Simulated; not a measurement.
Abridged output of a molecular run:

```
Functional definition: HF
1657 factors; integrals over basis functions are off by at most 1.1e-3 eV
mean field evaluation 1: about -24035.9581 eV, gradient 4.5e1 eV
mean field evaluation 2: about -24036.1807 eV, gradient 4.5e1 eV
mean field evaluation 4: about -24040.6409 eV, gradient 3.9e0 eV
mean field evaluation 8: about -24040.7026 eV, gradient 2.2e-1 eV
mean field -24040.70285627 eV, -883.4795345944 hartree, gradient 9.4e-6 eV, S^2 0.000000; 0 other end points of the search recorded, 0 dependent functions left out
13 core orbitals not correlated: weight in the atoms' cores, before any rotation towards them, 1.000 or more for the frozen orbitals, at most 0.000 for the correlated occupied ones
reference -24040.70285627 eV, -883.4795345944 hartree; 16, 16 occupied and 260, 260 virtual orbitals, 1657 factors
second order -24.04690982 eV of doubles, -0.00000000 eV of singles
cycle   1  -24.99497505 eV  change   -9.5e-1 eV  update   8.9e-2
cycle   2  -25.52226415 eV  change   -5.3e-1 eV  update   2.5e-2
cycle   3  -25.60317767 eV  change   -8.1e-2 eV  update   1.0e-2
cycle   4  -25.59766465 eV  change    5.5e-3 eV  update   2.3e-3
cycle   5  -25.59758438 eV  change    8.0e-5 eV  update   8.8e-4
cycle   6  -25.59760887 eV  change   -2.4e-5 eV  update   2.4e-4
cycle   7  -25.59754535 eV  change    6.4e-5 eV  update   9.3e-5
cycle   8  -25.59755748 eV  change   -1.2e-5 eV  update   3.0e-5
perturbative correction -1.00814333 eV, -0.0370485839 hartree
Total energy: -24067.30855708 eV, -884.4572760651 hartree
```

Its atoms:

Z-matrix (Å, degrees):
```
C
Si 1 1.856
H 1 1.093 2 110.9
H 1 1.093 2 110.5 3 -120.2
H 1 1.092 2 110.6 3 119.3
C 2 1.856 1 114.4 3 -179.6
N 2 1.710 1 108.9 3 58.3
Cl 2 2.091 1 106.1 3 -63.1
H 6 1.093 2 110.9 1 179.7
H 6 1.093 2 110.5 1 -60.1
H 6 1.092 2 110.6 1 60.4
H 7 1.008 2 119.4 1 172.4
H 7 1.008 2 119.4 1 -46.9
```

Problem. Which basis set was used?
A. def2-TZVPPD
B. cc-pV(D+d)Z
C. def2-TZVPP
D. cc-pV(Q+d)Z

Solution. C. It gives 289 functions.

Problem. Write the keys of the input that set method, charge and spin (a neutral closed shell needs none for the last two).

Solution. 
```yaml
correlation: {method: ccsd_t}
```

Wall time of a run on this molecule (13 atoms): CCSD(T)/def2-TZVPP single point, 5.5 min. It ran on 4 threads of Arm Neoverse V1. The host was shared with other jobs. The program was a development build.
